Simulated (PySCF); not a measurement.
Constitutional and geometric isomers with formula CH6B2O. Gas-phase values, no solvent. One relaxed conformer stands for each flexible species; it need not be the lowest. Strings in code marks are SMILES.

Quantity: electronic energy of isomers of CH6B2O relative to `BOBC`, in kJ/mol.

Level 1: M06-2X/def2-TZVP // B3LYP-D3(BJ)/def2-TZVP (PySCF)
Level 2: PBE-D3(BJ)/def2-TZVP // B3LYP-D3(BJ)/def2-TZVP (PySCF)
Level 3: PBE/6-31G* // B3LYP-D3(BJ)/def2-TZVP (PySCF)
Level 4: HF/6-31G* // B3LYP-D3(BJ)/def2-TZVP (PySCF)

```tsv
species	level 1	level 2	level 3	level 4
`BC(B)O`	348.8	335.7	362.8	373.0
`CBBO` (C–B–B–O torsion -95°, B–B–O–H torsion 0°)	156.1	140.8	168.6	178.6
`BBCO`	379.0	359.1	389.0	395.8
`BBOC`	242.8	235.4	238.7	241.4
`BCBO`	106.9	100.3	126.7	129.5
`BCOB`	213.4	212.3	215.3	211.5
`BB(C)O`	151.9	141.6	170.1	169.5
```
